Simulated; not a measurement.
Reactions of CH₇AlOSi₂ (`[AlH2][CH]1O[SiH2][SiH2]1`).

Gas-phase electronic energies from the program, PBE0-D4/def2-TZVP geometries. CCSD(T)/CBS is the MP2 limit (def2-TZVPP, def2-QZVPP) plus CCSD(T) − MP2 in def2-TZVPP, frozen cores. DFT in def2-TZVPP. One conformer a species, not always the lowest. Close contacts that the SMILES don't draw, and that count in the energies: Cl···Al 2.56 Å in `[AlH2][SiH]([SiH3])CCl`.

```json
{"reaction": "`[AlH2][CH]1O[SiH2][SiH2]1` + `OB[SiH3]` → `OB[SiH2][AlH2]` + `C1O[SiH2][SiH2]1`", "CCSD(T)/CBS(def2) (eV)": "-0.14"}
{"reaction": "`[AlH2][CH]1O[SiH2][SiH2]1` + `CC(C)(C)O` → `CC(C)(C)[O][AlH2]` + `C1O[SiH2][SiH2]1`", "CCSD(T)/CBS(def2) (eV)": "?"}
{"reaction": "`[AlH2][CH]1O[SiH2][SiH2]1` + `[SiH3]S` → `[AlH2][S][SiH3]` + `C1O[SiH2][SiH2]1`", "CCSD(T)/CBS(def2) (eV)": "-1.35"}
{"reaction": "`[AlH2][CH]1O[SiH2][SiH2]1` + `[SiH3][SiH2]CCl` → `[AlH2][SiH]([SiH3])CCl` + `C1O[SiH2][SiH2]1`", "CCSD(T)/CBS(def2) (eV)": "-0.34"}
{"reaction": "`[AlH2][CH]1O[SiH2][SiH2]1` + `OBS` → `O[BH][AlH2]` + `SC1O[SiH2][SiH2]1`", "CCSD(T)/CBS(def2) (eV)": "1.53"}
```

**Question.** Fill in the missing values. (Estimate.)

**Answer.** Computed: `[AlH2][CH]1O[SiH2][SiH2]1` + `CC(C)(C)O` → `CC(C)(C)[O][AlH2]` + `C1O[SiH2][SiH2]1`: -1.45 eV.

Largest T1 diagnostic: 0.015, for `OB[SiH2][AlH2]`.

Wall times of runs on species here (6 to 17 atoms): PBE0-D4/def2-TZVPP single point (13 runs), 0.7 to 11 s each on 2 to 4 threads, plus one NVIDIA H100 GPU for one of the runs; PBE0-D4/def2-TZVP vibrational analysis (8 runs), 17 s to 3.1 min each on 2 to 4 threads. They ran on various AMD EPYC, Arm Neoverse and Intel Xeon processors (where recorded). Some hosts and some GPUs were shared with other jobs. The program was a development build.
